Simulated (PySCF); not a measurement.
## Relaxation of singlet Ag₃N

Computed with PySCF, PBE0, basis N def2-SVP, Ag def2-SVP with ECP28 (scalar-relativistic core potentials, no spin–orbit coupling, density fitting). A (50,194) grid was used.

A hand-made trigonal pyramidal start, of C3v symmetry, held to at least that symmetry:

```xyz
4
charge 0 multiplicity 1, angstrom
N     0.0000    0.0000   -0.8951
Ag    1.7571    0.0000    0.0391
Ag   -0.8785    1.5217    0.0391
Ag   -0.8786   -1.5217    0.0391
```

(1) What does it relax to?

(2) How much energy is released, and in how many steps?

## Answers

(1) It ends at C3v with Ag–Ag 2.999 Å (×3), N–Ag 2.055 Å (×3); Ag–Ag–Ag 60.0° (×3), Ag–Ag–N 43.2° (×6), Ag–N–Ag 93.7° (×3) (after a last refinement on a finer grid). A frequency run shows a minimum. Other isomers or separated fragments may lie lower.

(2) 8.0 kJ/mol in 6 steps.

The relaxation took about 80 core-seconds on a shared host.
